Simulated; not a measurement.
Reactions of C$_{3}$H$_{9}$NO (`CNC(C)O`).

Program: an electronic-structure code. Geometries: PBE0-D4/def2-TZVP. ΔE: electronic, gas phase. CBS: MP2 limit from def2 TZ/QZ plus the TZ coupled-cluster correction, frozen cores. This one scheme is used for every species. Functionals use def2-TZVPP. def2 core potentials past Kr. For Cd, Se outer-core shells are correlated without core-valence functions, which leaves a few kJ/mol of doubt a bond. Scalar relativity is left out up to krypton. One conformer a species, not always the lowest.

```json
{"reaction": "`CNC(C)O` + `[OH][Cd][OH]` → `C[O][Cd][OH]` + `CNCO`", "CCSD(T)/CBS(def2) (kJ/mol)": "85"}
{"reaction": "`CNC(C)O` + `NC[SiH2]N` → `CC(N)[SiH2]N` + `CC(N)O`", "CCSD(T)/CBS(def2) (kJ/mol)": "-39"}
{"reaction": "`CNC(C)O` + `CCCCO` → `CCCCOC` + `CNCO`", "CCSD(T)/CBS(def2) (kJ/mol)": "56"}
{"reaction": "`CNC(C)O` + H₂Se → `CC(O)[SeH]` + CH₃NH₂", "CCSD(T)/CBS(def2) (kJ/mol)": "15"}
{"reaction": "`CNC(C)O` + `C=C(N)[SiH3]` → `C=C([SiH3])NC` + `CC(N)O`", "CCSD(T)/CBS(def2) (kJ/mol)": "?"}
{"reaction": "`CNC(C)O` + H₂S → `CNC(O)S` + CH₄", "CCSD(T)/CBS(def2) (kJ/mol)": "?"}
```

Q: Fill in the missing values. (Estimate.)

A: Computed: `CNC(C)O` + `C=C(N)[SiH3]` → `C=C([SiH3])NC` + `CC(N)O`: -2.3 kJ/mol; `CNC(C)O` + H₂S → `CNC(O)S` + CH₄: +9.6 kJ/mol.

Largest T1 diagnostic: 0.017, for `C[O][Cd][OH]`.

Wall-clock times of runs on species here: CCSD(T)/def2-TZVPP single point (17 runs), 0.3 s to 16 min each. They ran on 2 to 4 threads of various AMD EPYC and Arm Neoverse processors (where recorded), plus one NVIDIA H100 GPU for one of the runs. Some shared hosts and GPUs; development build.
